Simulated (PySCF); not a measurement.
# How methods differ on the ionisation energy of Fm⁶¹⁺

Fm⁶¹⁺ [Kr] 4d3 (4F) → Fm⁶²⁺ [Kr] 4d2 (3F), as a difference of total energies. Computed with PySCF 2.14 in an even-tempered Gaussian basis (18 s from 9.5 bohr⁻², ratio 2.5; 14 p from 12 bohr⁻², ratio 2.5; 8 d from 12 bohr⁻², ratio 2.5; 4 f from 52 bohr⁻², ratio 2.7; 3 g from 78 bohr⁻², ratio 2.7), with the spin-free X2C one-electron Hamiltonian (Gaussian nucleus). The calculations carry no spin-orbit coupling.

```csv
method,ionisation energy (eV)
UHF,4025.2
BLYP,4026.7
BHandHLYP,4026.7
```

Spin-orbit coupling is strong in these open shells (close to jj coupling). The scalar numbers leave it out and a first-order estimate fails, so it can dominate the gap to the real levels.

Breit and QED terms and the two-electron picture change are absent.

For comparison: 4070 ± 12 eV (theoretical estimate listed by NIST; NIST Atomic Spectra Database, ionization energies).
